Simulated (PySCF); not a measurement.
¹⁵N chemical shifts

All values are calculated (PySCF): GIAO PBE0/pcSseg-1 shieldings, GFN2-xTB structure. Single conformer, fast rotation and ring inversion assumed for equivalent nuclei, relativity neglected, isolated molecule.

Shieldings were converted by a linear fit to measured shifts: ¹⁵N: δ = -148.07 − 0.921σ (rms 6.3 ppm, 71 shifts vs CH3NO2, solution or neat liquid). Occasional misses reach two or three times the rms, and more in compound classes unlike the fitted ones.

**Question.** Give the ¹⁵N shifts of `CC(=O)[C@@H](C)CN[SiH3]`, `C=C[Si]1(SC)CNC1`, `CC#CCN(C)[SiH2]S`, `COC[C@@H]1CN[SiH2]C1`, `C/C=C/[Si@H](NC)OC`.

**Answer.** 
| compound | environment | δ (ppm) |
| --- | --- | --- |
| CC(=O)[C@@H](C)CN[SiH3] | nitrogen bonded to C, Si, H | -368.0 |
| C=C[Si]1(SC)CNC1 | amine nitrogen | -367.7 |
| CC#CCN(C)[SiH2]S | nitrogen bonded to 2 C, Si | -370.0 |
| COC[C@@H]1CN[SiH2]C1 | nitrogen bonded to C, Si, H, in a 5-membered ring | -375.2 |
| C/C=C/[Si@H](NC)OC | nitrogen bonded to C, Si, H | -371.0 |

Timing: 5 timed runs behind this (PBE0/pcSseg-1 NMR shielding; inputs of 19 to 21 atoms) took 29 s to 1.7 min of wall time each (median 84 s), on one thread of various Arm Neoverse and Intel Xeon processors. The hosts were shared, so the times are rough.
